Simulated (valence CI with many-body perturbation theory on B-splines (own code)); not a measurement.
Results of a calculation; reference values are marked as such.
Md XXXI: input, log and results

Method: valence CI with perturbative core correlation (CI+MBPT): three valence electrons over a frozen Dirac-Fock core [Xe] 4f14, a basis of 5 s, 5 p, 4 d, 4 f functions for each j, with the one-electron correlation potential Σ1 (screened to all orders), the two-electron term Σ2, the three-electron term Σ3, Breit, model QED; selected single and double excitations, second order for the rest, scaled by the run's own slope (own B-spline code, finite nucleus).

Command, and the settings that its task file holds:

```sh
python run_cv.py task.json out
```

```
atom Md  Z=101  mass_number=258  rms_radius_fm=5.8921
core [Xe] 4f14
valence 5d3
avg = 1
basis = S
breit = 1
cap = 20000
capref = 1200
cscale = 1
de = 0.0
dress = 0
eps = 2e-08
extrap = 1
h = 0.27
hh = 1
l2 = 3
lcore = 6
maxit = 60
n2 = 5
natural = 1
nlev = 30
nno = [2, 2, 2, 2, 0]
nroot = 26
nsp = [3, 3, 2, 2, 0]
pt2 = 1
qed = 1
rpa = 1
s1 = 1
s2 = 1
s3 = 1
screen = 1
tol = 2e-05
whole = 1
```

It took 54 s on 1 thread of Arm Neoverse V1, on a shared host.

Log. The first blocks belong to the next ion, which gives the ionisation energy. Fields: 2J, parity (1 odd), roots, reference size, generating configurations, candidates as configurations/state functions, variational space P, stored matrix elements, Davidson steps; e2 is the range of second-order energies in hartree. The first line gives the box (bohr), its intervals, the orbitals and the steps of their self-consistent field. Window is the range of levels sought, series limit the energy at which the first omitted orbital would enter, core excitation an estimate of the first excitation out of the core, left out the lowest levels not solved, and shifts from estimates the range by which levels moved from their first estimate, all in cm⁻¹.

```
rmax 6.1 intervals 59 orbitals 31 references ['5d3', '5d2 5f', '5d2 6s', '5d2 6p', '5d 5f2'] scf 4 t 1.7
2J=4 par=0 roots 2 ref 42 generators 2 cand 170/170 P 197/197 nnz 0 it 0
2J=4 par=0 roots 2 ref 42 generators 6 cand 15/15 P 209/209 nnz 0 it 0
   second order: generators 8 cand 3/3 e2 -0.00000 -0.00000
2J=0 par=0 roots 2 ref 17 generators 3 cand 68/68 P 85/85 nnz 0 it 0
   second order: generators 7 cand 0/0 e2 -0.00000 -0.00000
reference levels 489, estimated 19, window 543117 1/cm; series limit 4379934, core excitation 1028648
2J=3 par=0 roots 5 ref 58 generators 7 cand 500/1143 P 441/1087 nnz 0 it 0
2J=3 par=0 roots 5 ref 58 generators 10 cand 420/944 P 513/1291 nnz 0 it 0
   second order: generators 11 cand 518/1002 e2 -0.00000 -0.00000
2J=5 par=0 roots 5 ref 68 generators 4 cand 352/906 P 445/1253 nnz 0 it 0
2J=5 par=0 roots 5 ref 68 generators 8 cand 440/1165 P 505/1455 nnz 0 it 4
   second order: generators 10 cand 556/1414 e2 -0.00000 -0.00000
2J=7 par=0 roots 3 ref 61 generators 2 cand 155/390 P 395/1063 nnz 0 it 0
2J=7 par=0 roots 3 ref 61 generators 6 cand 454/1215 P 444/1216 nnz 0 it 0
   second order: generators 7 cand 405/1062 e2 -0.00000 -0.00000
2J=1 par=0 roots 2 ref 32 generators 2 cand 138/217 P 385/609 nnz 0 it 0
2J=1 par=0 roots 2 ref 32 generators 6 cand 359/550 P 456/725 nnz 0 it 0
   second order: generators 8 cand 426/610 e2 -0.00000 -0.00000
2J=9 par=0 roots 3 ref 50 generators 3 cand 119/241 P 327/799 nnz 0 it 0
2J=9 par=0 roots 3 ref 50 generators 8 cand 427/997 P 354/877 nnz 0 it 0
   second order: generators 9 cand 400/919 e2 -0.00000 -0.00000
2J=11 par=0 roots 1 ref 31 generators 1 cand 119/211 P 209/432 nnz 0 it 0
2J=11 par=0 roots 1 ref 31 generators 3 cand 364/736 P 233/489 nnz 0 it 0
   second order: generators 4 cand 340/679 e2 -0.00000 -0.00000
left out: unestimated 1430422, estimated none, shifts from estimates -2 to 0
operators 6.0
```

The Davidson iterations converged.

No measured spectrum was set against this ion. As an estimate, large intervals hold to a few tenths of a per cent, small ones and those within an open d or f shell to about a per cent. Only levels of the ground parity were solved; by the run's estimate the other parity begins above the list, which can be wrong where configurations are misplaced.

| Quantity | Value |
| --- | --- |
| Valence energy | -105.7612 hartree |
| Ionisation energy | 921.62 eV (NIST: 920 ± 4 eV (theoretical)) |
| Reference configurations for the orbitals | 5d3, 5d2 5f, 5d2 6s, 5d2 6p, 5d 5f2 |
| Radial orbitals | 31 |
| Box radius | 6.079 bohr |
| Largest variational space | 1455 |
| Lowest levels | (5d3/2^3) J=3/2 0.000, (5d3/2^2 5d5/2) J=5/2 [a] 18.258, (5d3/2^2 5d5/2) J=3/2 19.776, (5d3/2^2 5d5/2) J=7/2 21.183, (5d3/2^2 5d5/2) J=1/2 21.264, (5d3/2^2 5d5/2) J=9/2 21.276, (5d3/2^2 5d5/2) J=5/2 [b] 27.379, (5d3/2 5d5/2^2) J=7/2 [a] 39.040, (5d3/2 5d5/2^2) J=9/2 40.453, (5d3/2 5d5/2^2) J=3/2 [a] 41.497, (5d3/2 5d5/2^2) J=1/2 42.321, (5d3/2 5d5/2^2) J=5/2 [a] 42.532, (5d3/2 5d5/2^2) J=11/2 43.106, (5d3/2 5d5/2^2) J=5/2 [b] 45.064 eV |

Levels are named by their leading jj configuration (3d3/2^4 stands for four electrons in 3d with j = 3/2), which in mixed levels can hold well under half, so a name can repeat and another be missing. Letters in brackets count levels of one name in rising energy.
